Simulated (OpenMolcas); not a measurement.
Pa3+ among 4 point charges of -1.5 e arranged as a tetrahedron (Td).

```
Program             : OpenMolcas
Method              : CASSCF
Basis               : ANO-RCC-VDZP [8s7p5d3f1g]
Scalar Hamiltonian  : DKH2, point nucleus
Active space        : 2 electrons in 7 orbitals (5f)
State averaging     : 2S+1 = 3 even, 21 roots; 2S+1 = 1 even, 28 roots kept (CI in the orbitals of an earlier block)
Spin-orbit coupling : state interaction with AMFI integrals over the reference wave functions
```

All point charges move together. At R = 2.43 Å the width of the lowest J multiplet is 889 cm-1, and at R = 2.87 Å it is 381 cm-1.

Question: A third run gives 590 cm-1. What distance was it run at?

Answer: With a power law R^-n the two known points give n = -ln(381 / 889) / ln(2.87 / 2.43) = 5.09. Then R = 2.43 × (889 / 590)^(1/5.09) = 2.634 Å. The run was at 2.63 Å, so the estimate is off by +0.004 Å.

Point charges carry no covalency, so the field is a model and not that of real ligands. No measured value stands beside these numbers.

Run times: 3 timed runs behind this needed 13 to 16 s of wall time each, on one thread (processor not recorded). Launch command: `OMP_NUM_THREADS=1 MOLCAS_MEM=2252 MOLCAS_PROJECT=a pymolcas a.inp > a.log`.
